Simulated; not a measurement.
Program: an electronic-structure code. Geometries: PBE0-D4/def2-TZVP. ΔE: electronic, gas phase. CCSD(T)/CBS is the MP2 limit (def2-TZVPP, def2-QZVPP) plus CCSD(T) − MP2 in def2-TZVPP, frozen cores. This one scheme is used for every species. Functionals use def2-TZVPP. Each species was taken in one conformer, which may not be the lowest.

Reaction (ligand exchange at the Si–F bond): `CN[SiH2]F` + CH₃NH₂ → `CN[SiH2]NC` + H–F

```tsv
level	ΔE (kcal/mol)	difference from CCSD(T)/CBS
B2PLYP	24.1	2.3
PBE	22.8	1.0
r2SCAN	23.6	1.8
PBE0	22.5	0.7
HF/def2-TZVPP	26.9	5.1
CCSD(T)/def2-TZVPP	22.0	0.2
SCS-MP2/def2-QZVPP	22.7	0.9
HF/CBS(def2)	27.3	5.5
MP2/CBS(def2)	21.1	-0.7
CCSD/CBS(def2)	22.5	0.7
CCSD(T)/CBS	21.8	0
```

Largest T1 diagnostic among the species: 0.011.

The D4 term adds −2.6 kcal/mol with B3LYP and −1.5 kcal/mol with PBE0; it sums over pairs of atoms, weighted by their polarisabilities, and B3LYP, whose exchange is more repulsive, gets the larger term. In def2-TZVPP, CCSD(T) changes the Hartree–Fock value by −5.0 kcal/mol (the triples alone add −0.7 kcal/mol) and MP2 changes it by −5.6 kcal/mol.

B3LYP here is the variant with VWN-RPA as its local correlation; programs differ in this.

CCSD(T)/CBS has its own doubt, a few kJ/mol and more with outer-core shells, so smaller differences from it don't rank the levels.

Wall times of runs on species here (2 to 10 atoms): CCSD(T)/def2-QZVPP single point, 0.75 s; PBE0-D4/def2-TZVP vibrational analysis (3 runs), 1.2 s to 3.2 min each. They ran on 2 threads of AMD EPYC 7R13 (where recorded). Some hosts were shared with other jobs. The program was a development build.
